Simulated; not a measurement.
The gradient vanishes at this geometry of IrH4 (point group Cs).

```xyz
5

Ir     0.0054     0.0287    -0.3595
H      0.4158     0.6828     1.0565
H      1.4825    -0.4568     0.1051
H     -1.1530     1.0272     0.1832
H     -0.7509    -1.2818    -0.9854
```
Charge 0, spin multiplicity 4.

A frequency calculation with PBE0/def2-TZVP with def2 ECPs, unrestricted as run follows. What does it show?

Minimum. Vibrational wavenumbers (cm⁻¹): 343, 372, 709, 860, 897, 1897 (the lowest ones). At this level the state lies 35.6 kcal/mol above the end found at multiplicity 2. At this point <S²> = 3.75. Spin–orbit coupling is left out, which matters for heavy atoms.
